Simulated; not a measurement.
All-electron atom: Sg11+ in [Rn] 5f9. Method: scalar-relativistic Kohn-Sham, LB94 model potential, spin-polarised, spherical densities, finite nucleus; open shells are filled with parallel spins first (spin-orbit coupling, left out, can overturn this in heavy ions); Fermi nuclear charge, rms radius 5.97 fm (estimated from 0.836 A^(1/3) + 0.57 fm); computed with a radial shooting solver on a logarithmic mesh with Libxc functionals.

Radial electron density D(r) = 4 pi r^2 rho(r):

```
   r/bohr * D(r) (the largest magnitude, 213, reaches the edge; | marks zero)
0.0009653 |           *
 0.001277 |               *
 0.001703 |                    *
 0.002254 |                          *
 0.003006 |                                *
 0.003977 |                                     *
 0.005305 |                                        *
 0.007019 |                                         *
 0.009362 |                                      *
  0.01249 |                                   *
  0.01652 |                                    *
  0.02204 |                                            *
  0.02916 |                                                      *
  0.03889 |                                                      *
  0.05145 |                                              *
  0.06862 |                                             *
   0.0908 |                                                      *
   0.1211 |                                                *
   0.1602 |                                    *
   0.2137 |                                        *
   0.2828 |                                   *
   0.3771 |                  *
    0.499 |               *
   0.6656 |            *
   0.8806 |       *
    1.175 |   *
    1.554 |*
    2.073 *
    2.743 *
```

D(r) has 5 maxima, at r = 0.00618, 0.0339, 0.0976, 0.233, 0.495 bohr, and minima at 0.0135, 0.0604, 0.168, 0.479 bohr, inside which lie 1.79, 10.64, 30.27, 64.53 electrons.

The calculation behind this took 0.41 s on one thread (processor not recorded).
